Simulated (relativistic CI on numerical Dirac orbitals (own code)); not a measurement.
# Slater and spin-orbit integrals, Og VII

Calculated at this level of theory: Dirac-Coulomb-Breit CI, KLI orbitals optimised for each configuration, model QED, unscaled Slater integrals (own radial code, finite nucleus).

Slater integrals F^k, G^k are unscaled and averaged over j, outside the closed core [Rn] 5f14; ζ comes from projecting the Hamiltonian with its Breit term on Σ l·s of the shell.

- 6d10 7s 7p: G^1(7s,7p) = 55450, ζ(7p) = 83448 cm⁻¹; <r>(7s) = 1.681, <r^2>(7s) = 3.129, <r>(7p) = 2.11, <r^2>(7p) = 4.967 (bohr units).
- 6d10 7s 7d: G^2(7s,7d) = 11920, ζ(7d) = 4499 cm⁻¹; <r>(7s) = 1.67, <r^2>(7s) = 3.089, <r>(7d) = 2.844, <r^2>(7d) = 8.955 (bohr units).
- 6d9 7s2 6f: ζ(6d) = 21654, F^2(6d,6f) = 53629, F^4(6d,6f) = 33369, G^1(6d,6f) = 55747, G^3(6d,6f) = 34982, G^5(6d,6f) = 25204, ζ(6f) = 662.39 cm⁻¹; <r>(6d) = 1.264, <r^2>(6d) = 1.793, <r>(6f) = 1.983, <r^2>(6f) = 4.469 (bohr units).

Averages of the first 10 configurations, taken without configuration mixing, which lowers the lowest level and can move excited configurations by several eV; other configurations of the list can lie among them:

```tsv
Configuration	Parity	States	Average energy above the lowest level (eV)
6d10 7s2	even	1	0.5
6d10 7s 7p	odd	12	24.4
6d10 7s 7d	even	20	47.0
6d9 7s2 6f	odd	140	56.8
6d9 7s2 7p	odd	60	37.0
6d10 7s 7f	odd	28	63.1
6d10 7s 6f	odd	28	43.5
6d10 7s 8s	even	4	46.4
6d9 7s2 6g	even	180	85.5
6d10 7p2	even	15	50.7
```

Run time: the run behind this took 4.6 s of wall time on one thread of Arm Neoverse N1. The host was shared with other jobs, which can slow a run.
